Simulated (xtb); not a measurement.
C2H4ClFSi2, SMILES F[SiH2]C#C[SiH2]Cl. All values are semi-empirical tight-binding results from xtb (GFN2-xTB unless named), good for trends rather than for accurate numbers. The structure is a stationary point at GFN2-xTB. This is a generated structure with no PubChem entry under its InChIKey; it may be hypothetical.

The point group as xtb finds it is Cs, the orbital gap is 4.58 eV and the dipole moment is 0.29 D. The zero-point energy comes out as 29.0 kcal/mol and the G − E(el) at 298.15 K (modified RRHO) is 6.2 kcal/mol. The static polarisability (D4 model) is 91.5 bohr³. The solvation energy, GFN2-xTB/ALPB(water) comes out as 0.1 kcal/mol and the solvation energy, GFN2-xTB/ALPB(toluene) is -3.1 kcal/mol.
